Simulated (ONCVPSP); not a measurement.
# Sc: excitation energies, all-electron against ONCV

scandium (Sc), optimised norm-conserving Vanderbilt (ONCV), made with ONCVPSP 4.0.1 (PBEsol, scalar-relativistic). Core [Ne] 3s2, reference 3p6 3d1 4s2. Waves: 4s: rc 2.40 bohr, ncon 3, nbas 6, qcut 3.3 1/bohr, 3 projectors, debl 3.5 Ha; 3p: rc 1.05 bohr, ncon 4, nbas 9, qcut 7.4 1/bohr, 1 projector; 3d: rc 2.80 bohr, ncon 4, nbas 8, qcut 5.9 1/bohr, 2 projectors, debl 2.7 Ha. Local part: polynomial inside 1.00 bohr (lpopt 5, dvloc0 3 Ha). Core correction: Teter function fitted to the true core (icmod 2), fcfact 0.6.

Energies are relative to the spin-unpolarised reference configuration 3p6 3d1 4s2; without spin polarisation the order of configurations can differ from experiment. Not all tests gave a result: 1 of 4 tests not solved or not reliable.

```json
{"valence configuration": "3p6 3d1 4s1", "charge": "+1", "ΔE all-electron (eV)": "6.904", "error AE − PS (meV)": "-1.8"}
{"valence configuration": "3p6 3d1 4s0", "charge": "+2", "ΔE all-electron (eV)": "19.555", "error AE − PS (meV)": "+1.2"}
{"valence configuration": "3p6 3d1 4s0 4p1", "charge": "+1", "ΔE all-electron (eV)": "10.326", "error AE − PS (meV)": "0.0"}
```

Note: no bound ghost flagged; GHOST(+) flagged for s at 98.9 eV, s at 592.8 eV.

Run time: the ONCVPSP run behind this took 4.2 s of wall time on one thread (processor not recorded).
